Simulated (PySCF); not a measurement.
The aim was a calculation of Cl₅Sb, charge +1, doublet, at a GFN2-xTB geometry (a state made from the parent by changing its charge; the spin is typed, not shown lowest) (all electrons, no relativity) with CAMB3LYP/STO-3G (PySCF).

The PySCF input:
```python
from pyscf import gto, scf, dft

mol = gto.M(
    atom='''
Sb    0.000000    0.000000   -0.000000
Cl    1.957353   -0.361056   -1.227750
Cl    1.038877   -1.045853    1.963804
Cl   -1.038877    1.045853   -1.963804
Cl   -1.681609   -1.624984    0.024183
Cl   -0.275745    1.986040    1.203567
''',
    basis='sto-3g',
    charge=1,
    spin=1,
    verbose=4,
)

mf = dft.RKS(mol)
mf.xc = 'camb3lyp'
mf.kernel()
```

It wrote (shortened):

```
PySCF version 2.14.0

[INPUT] verbose = 4
[INPUT] num. atoms = 6
[INPUT] num. electrons = 135
[INPUT] charge = 1
[INPUT] spin (= nelec alpha-beta = 2S) = 1
[INPUT] symmetry False subgroup None
[INPUT] Mole.unit = angstrom
[INPUT] Symbol           X                Y                Z      unit          X                Y                Z       unit  Magmom
[INPUT]  1 Sb     0.000000000000   0.000000000000   0.000000000000 AA    0.000000000000   0.000000000000   0.000000000000 Bohr   0.0
[INPUT]  2 Cl     1.957353000000  -0.361056000000  -1.227750000000 AA    3.698861099096  -0.682296955631  -2.320111249435 Bohr   0.0
[INPUT]  3 Cl     1.038877000000  -1.045853000000   1.963804000000 AA    1.963193007110  -1.976375736555   3.711051722325 Bohr   0.0
[INPUT]  4 Cl    -1.038877000000   1.045853000000  -1.963804000000 AA   -1.963193007110   1.976375736555  -3.711051722325 Bohr   0.0
[INPUT]  5 Cl    -1.681609000000  -1.624984000000   0.024183000000 AA   -3.177780458604  -3.070774716800   0.045699246870 Bohr   0.0
[INPUT]  6 Cl    -0.275745000000   1.986040000000   1.203567000000 AA   -0.521082530218   3.753071672431   2.274412002564 Bohr   0.0

nuclear repulsion = 1377.25161119369
number of shells = 36
number of NR pGTOs = 216
number of NR cGTOs = 72
basis = sto-3g
ecp = {}

******** <class 'pyscf.dft.roks.ROKS'> ********
method = ROKS
initial guess = minao
damping factor = 0
level_shift factor = 0
DIIS = <class 'pyscf.scf.diis.CDIIS'>
diis_start_cycle = 1
diis_space = 8
diis_damp = 0
SCF conv_tol = 1e-09
SCF conv_tol_grad = None
SCF max_cycles = 50
direct_scf = True
direct_scf_tol = 1e-13
num. doubly occ = 67  num. singly occ = 1
XC library pyscf.dft.libxc version 7.1.2
    S. Lehtola, C. Steigemann, M. J. T. Oliveira, and M. A. L. Marques,  SoftwareX 7, 1–5 (2018)
XC functionals = camb3lyp
    T. Yanai, D. P. Tew, and N. C. Handy,  Chem. Phys. Lett. 393, 51 (2004)
radial grids:
    Treutler-Ahlrichs [JCP 102, 346 (1995); DOI:10.1063/1.469408] (M4) radial grids

becke partition: Becke, JCP 88, 2547 (1988); DOI:10.1063/1.454033
pruning grids: <function nwchem_prune>
grids dens level: 3
symmetrized grids: False
atomic radii adjust function: <function treutler_atomic_radii_adjust>
small_rho_cutoff = 0
Set gradient conv threshold to 3.16228e-05
tot grids = 116360
init E= -8510.38592873546
  HOMO = -0.659576132365811  LUMO = -0.432306001677156  gap/eV = 6.18434
cycle= 1 E= -8529.25837958854  delta_E= -18.9  |g|= 0.259  |ddm|=  2.6
  HOMO = -0.509517568766298  LUMO = -0.265840759701899  gap/eV = 6.63078
cycle= 2 E= -8529.27864796067  delta_E= -0.0203  |g|= 0.117  |ddm|= 0.638
  HOMO = -0.509744837147205  LUMO = -0.238745374789739  gap/eV = 7.37427
cycle= 3 E= -8529.28567237862  delta_E= -0.00702  |g|= 0.0327  |ddm|= 0.313
  HOMO = -0.504252547700325  LUMO = -0.241809332679751  gap/eV = 7.14144
cycle= 4 E= -8529.28660072721  delta_E= -0.000928  |g|= 0.0289  |ddm|= 0.19
  HOMO = -0.507083570972246  LUMO = -0.241714521981373  gap/eV = 7.22106
cycle= 5 E= -8529.28713510695  delta_E= -0.000534  |g|= 0.0114  |ddm|= 0.0454
  HOMO = -0.508272272417429  LUMO = -0.241006639470953  gap/eV = 7.27267
cycle= 6 E= -8529.28729640281  delta_E= -0.000161  |g|= 0.00459  |ddm|= 0.0586
  HOMO = -0.509617226344577  LUMO = -0.240776040038052  gap/eV = 7.31554
cycle= 7 E= -8529.28731805119  delta_E= -2.16e-05  |g|= 0.00124  |ddm|= 0.0209
  HOMO = -0.50978221135853  LUMO = -0.240765163654218  gap/eV = 7.32033
cycle= 8 E= -8529.28731857428  delta_E= -5.23e-07  |g|= 0.00107  |ddm|= 0.00638
  HOMO = -0.50985345458313  LUMO = -0.240772461063761  gap/eV = 7.32207
cycle= 9 E= -8529.28731962726  delta_E= -1.05e-06  |g|= 0.000107  |ddm|= 0.00368
  HOMO = -0.509817268313154  LUMO = -0.24077186605238  gap/eV = 7.32110
cycle= 10 E= -8529.28731963851  delta_E= -1.12e-08  |g|= 5.74e-05  |ddm|= 0.000517
  HOMO = -0.509805182427921  LUMO = -0.240771486822344  gap/eV = 7.32078
cycle= 11 E= -8529.28731964216  delta_E= -3.65e-09  |g|= 1.44e-05  |ddm|= 0.000227
  HOMO = -0.509807475799451  LUMO = -0.240770281850439  gap/eV = 7.32087
cycle= 12 E= -8529.28731964423  delta_E= -2.07e-09  |g|= 8.95e-06  |ddm|= 0.000284
  HOMO = -0.509805936534319  LUMO = -0.24077082343971  gap/eV = 7.32082
cycle= 13 E= -8529.28731964632  delta_E= -2.1e-09  |g|= 6.2e-06  |ddm|= 0.000321
  HOMO = -0.509806039768901  LUMO = -0.240770688232323  gap/eV = 7.32082
cycle= 14 E= -8529.28731964816  delta_E= -1.83e-09  |g|= 7.48e-06  |ddm|= 0.000276
  HOMO = -0.509806172706939  LUMO = -0.240770708416057  gap/eV = 7.32083
cycle= 15 E= -8529.28731964947  delta_E= -1.32e-09  |g|= 8.15e-06  |ddm|= 0.000208
  HOMO = -0.509806172994131  LUMO = -0.240770717552758  gap/eV = 7.32083
cycle= 16 E= -8529.28731964919  delta_E= 2.84e-10  |g|= 8.06e-06  |ddm|= 5.15e-05
  HOMO = -0.509806121838623  LUMO = -0.240770701878621  gap/eV = 7.32083
Extra cycle  E= -8529.28731965026  delta_E= -1.07e-09  |g|= 5.77e-06  |ddm|= 0.000165
converged SCF energy = -8529.28731965026
```

Task: Diagnose this run.

Result: A restricted method was typed for an open shell. The run ends without an error, but with the result of another method (restricted open-shell): -8529.28732 Eh against -8529.28777 Eh for the correct input (0.282 kcal/mol). Mend: use the unrestricted one.
```diff
-mf = dft.RKS(mol)
+mf = dft.UKS(mol)
 mf.xc = 'camb3lyp'
```
